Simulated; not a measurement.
Q: Neutral einsteinium is in [Rn] 5f11 7s2. Calculated with a radial shooting solver on a logarithmic mesh with Libxc functionals: scalar-relativistic Kohn-Sham, PBEsol, spin-polarised, spherical densities, finite nucleus; Fermi nuclear charge, rms radius of each element as measured or else 0.836 A^(1/3) + 0.57 fm. Open shells are filled with parallel spins first. One electron is removed from 6p, 6s, 5f, 7s in turn, with full relaxation. Which removal costs least, and what does each cost?

A: 7s 6.354 eV; 5f 9.570 eV; 6p 28.858 eV; 6s 62.651 eV. The 7s electron leaves first.

Cost: 5 timed runs behind this needed 0.38 to 3.7 s of wall time each (median 0.4 s), on one thread (processor not recorded).
